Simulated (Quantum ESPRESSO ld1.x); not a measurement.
Input file for ld1.x (Quantum ESPRESSO 7.5):

```
 &input
    atom='No',
    iswitch=1,
    rel=2,
    dft='PZ',
    config='[Rn] 5f14 7s1',
    rel_dist='average',
    lsmall=.true.,
    prefix='ld1',
    max_out_wfc=37,
    file_charge='ld1.rho',
 /
```

Command: `OMP_NUM_THREADS=1 ld1.x < ld1.in > ld1.out`

Output (excerpt):

```
     Program LD1 v.7.5 starts

     --------------------------- All-electron run ----------------------------

     dirac relativistic calculation

     atomic number is102.00
     dft =PZ   lsd =0 sic =0 latt =0  beta=0.20 tr2=1.0E-14
     Exchange-correlation= PZ
                           (   1   1   0   0   0   0   0)
     mesh =2155 r(mesh) = 100.18587 a.u. xmin = -8.00 dx = 0.00800
     1 Ry =  13.60569312 eV, c = 137.03599908

     n l j   nl                  e(Ry)          e(Ha)          e(eV)
     Spin orbit split results
     1 0 0.5 1S 1( 2.00)    -11017.3032     -5508.6516   -149898.0459
     2 0 0.5 2S 1( 2.00)     -2143.5134     -1071.7567    -29163.9853
     2 1 0.5 2P 1( 2.00)     -2072.4373     -1036.2187    -28196.9463
     2 1 1.5 2P 1( 4.00)     -1595.2094      -797.6047    -21703.9302
     3 0 0.5 3S 1( 2.00)      -558.1764      -279.0882     -7594.3766
     3 1 0.5 3P 1( 2.00)      -526.1195      -263.0598     -7158.2210
     3 1 1.5 3P 1( 4.00)      -413.2014      -206.6007     -5621.8915
     4 0 0.5 4S 1( 2.00)      -150.4292       -75.2146     -2046.6932
     4 1 0.5 4P 1( 2.00)      -135.6235       -67.8117     -1845.2516
     4 1 1.5 4P 1( 4.00)      -104.6781       -52.3390     -1424.2178
     3 2 1.5 3D 1( 4.00)      -365.0471      -182.5235     -4966.7182
     3 2 2.5 3D 1( 6.00)      -343.7414      -171.8707     -4676.8405
     5 0 0.5 5S 1( 2.00)       -35.1617       -17.5808      -478.3988
     5 1 0.5 5P 1( 2.00)       -28.9939       -14.4969      -394.4820
     5 1 1.5 5P 1( 4.00)       -20.7918       -10.3959      -282.8862
     4 2 1.5 4D 1( 4.00)       -81.9823       -40.9911     -1115.4255
     4 2 2.5 4D 1( 6.00)       -76.5691       -38.2845     -1041.7752
     6 0 0.5 6S 1( 2.00)        -5.2192        -2.6096       -71.0104
     5 2 1.5 5D 1( 4.00)       -11.9519        -5.9759      -162.6133
     5 2 2.5 5D 1( 6.00)       -10.7531        -5.3766      -146.3035
     4 3 2.5 4F 1( 6.00)       -46.6288       -23.3144      -634.4177
     4 3 3.5 4F 1( 8.00)       -45.1069       -22.5535      -613.7107
     6 1 0.5 6P 1( 2.00)        -3.3857        -1.6928       -46.0644
     6 1 1.5 6P 1( 4.00)        -2.1631        -1.0815       -29.4304
     5 3 2.5 5F 1( 6.00)        -1.0420        -0.5210       -14.1771
     5 3 3.5 5F 1( 8.00)        -0.8700        -0.4350       -11.8367
     7 0 0.5 7S 1( 1.00)        -0.7453        -0.3726       -10.1402
     Averaged results
     1 0     1S 1( 2.00)    -11017.3032     -5508.6516   -149898.0459
     2 0     2S 1( 2.00)     -2143.5134     -1071.7567    -29163.9853
     2 1     2P 1( 6.00)     -1754.2854      -877.1427    -23868.2689
     3 0     3S 1( 2.00)      -558.1764      -279.0882     -7594.3766
     3 1     3P 1( 6.00)      -450.8408      -225.4204     -6134.0013
     4 0     4S 1( 2.00)      -150.4292       -75.2146     -2046.6932
     4 1     4P 1( 6.00)      -114.9932       -57.4966     -1564.5624
     3 2     3D 1(10.00)      -352.2637      -176.1318     -4792.7916
     5 0     5S 1( 2.00)       -35.1617       -17.5808      -478.3988
     5 1     5P 1( 6.00)       -23.5258       -11.7629      -320.0848
     4 2     4D 1(10.00)       -78.7343       -39.3672     -1071.2353
     6 0     6S 1( 2.00)        -5.2192        -2.6096       -71.0104
     5 2     5D 1(10.00)       -11.2326        -5.6163      -152.8274
     4 3     4F 1(14.00)       -45.7592       -22.8796      -622.5851
     6 1     6P 1( 6.00)        -2.5706        -1.2853       -34.9750
     5 3     5F 1(14.00)        -0.9437        -0.4719       -12.8397
     7 0     7S 1( 1.00)        -0.7453        -0.3726       -10.1402

     final scf error:  9.5E-15 reached in  33 iterations

     Etot =  -73587.771340 Ry,  -36793.885670 Ha,-1001212.634463 eV

     Ekin =   96981.082040 Ry,   48490.541020 Ha, 1319494.840975 eV
     Encl = -196422.704532 Ry,  -98211.352266 Ha,-2672467.040246 eV
     Eh   =   26985.803127 Ry,   13492.901563 Ha,  367160.556018 eV
     Exc  =   -1131.951976 Ry,    -565.975988 Ha,  -15400.991211 eV

     normalization and overlap integrals

     s(1S/1S) =  1.000000  <r> =   0.0116  <r2> =    0.0002  r(max) =   0.0066
     s(2S/2S) =  1.000000  <r> =   0.0477  <r2> =    0.0028  r(max) =   0.0407
     s(2P/2P) =  1.000000  <r> =   0.0380  <r2> =    0.0019  r(max) =   0.0291
     s(2P/2P) =  1.000000  <r> =   0.0497  <r2> =    0.0030  r(max) =   0.0388
     s(3S/3S) =  1.000000  <r> =   0.1252  <r2> =    0.0181  r(max) =   0.1171
     s(3P/3P) =  1.000000  <r> =   0.1169  <r2> =    0.0161  r(max) =   0.1072
     s(3P/3P) =  1.000000  <r> =   0.1378  <r2> =    0.0221  r(max) =   0.1278
     s(4S/4S) =  1.000000  <r> =   0.2697  <r2> =    0.0823  r(max) =   0.2585
     s(4P/4P) =  1.000000  <r> =   0.2666  <r2> =    0.0811  r(max) =   0.2544
     s(4P/4P) =  1.000000  <r> =   0.3063  <r2> =    0.1066  r(max) =   0.2914
     s(3D/3D) =  1.000000  <r> =   0.1180  <r2> =    0.0164  r(max) =   0.0974
     s(3D/3D) =  1.000000  <r> =   0.1240  <r2> =    0.0179  r(max) =   0.1022
     s(5S/5S) =  1.000000  <r> =   0.5450  <r2> =    0.3325  r(max) =   0.5226
     s(5P/5P) =  1.000000  <r> =   0.5605  <r2> =    0.3533  r(max) =   0.5353
     s(5P/5P) =  1.000000  <r> =   0.6438  <r2> =    0.4657  r(max) =   0.6084
     s(4D/4D) =  1.000000  <r> =   0.2993  <r2> =    0.1032  r(max) =   0.2778
     s(4D/4D) =  1.000000  <r> =   0.3105  <r2> =    0.1108  r(max) =   0.2891
     s(6S/6S) =  1.000000  <r> =   1.2065  <r2> =    1.6299  r(max) =   1.0997
     s(5D/5D) =  1.000000  <r> =   0.7006  <r2> =    0.5580  r(max) =   0.6434
     s(5D/5D) =  1.000000  <r> =   0.7290  <r2> =    0.6042  r(max) =   0.6643
     s(4F/4F) =  1.000000  <r> =   0.2922  <r2> =    0.0991  r(max) =   0.2405
     s(4F/4F) =  1.000000  <r> =   0.2975  <r2> =    0.1026  r(max) =   0.2444
     s(6P/6P) =  1.000000  <r> =   1.3467  <r2> =    2.0474  r(max) =   1.1913
     s(6P/6P) =  1.000000  <r> =   1.6490  <r2> =    3.0820  r(max) =   1.4205
     s(5F/5F) =  1.000000  <r> =   1.0367  <r2> =    1.3342  r(max) =   0.7796
     s(5F/5F) =  1.000000  <r> =   1.0824  <r2> =    1.4721  r(max) =   0.7985
     s(7S/7S) =  1.000000  <r> =   3.3664  <r2> =   12.7376  r(max) =   2.9184

     ------------------------ End of All-electron run ------------------------
```

Run on one thread of a shared host, so times are rough (Intel(R) Xeon(R) Processor @ 2.60GHz): 0.72 s of CPU time, 1.7 s wall, 33 iterations on 2155 mesh points.
